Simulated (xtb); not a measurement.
F4Si, singlet, from a rough starting geometry.

Here is a job for xtb.
```
$ xtb mol.xyz --gfn 2 --opt vtight --json

# file mol.xyz
5

Si     0.00338248    -0.02691521     0.00933482
F      0.89587706     0.91471881     0.92435604
F     -0.97212511    -0.92510652     0.93609867
F     -0.90169842     0.91438506    -0.91026771
F      0.93763900    -0.86308994    -0.89494206
```

**Question.** What does this run give for the dipole moment, HOMO-LUMO gap, total energy at the end of the optimisation?

**Answer.** 
```
Item                                                Result
-------------------------------------------  -------------
dipole moment                                       0.00 D
HOMO-LUMO gap                                     11.23 eV
total energy at the end of the optimisation  -20.898083 Ha
```
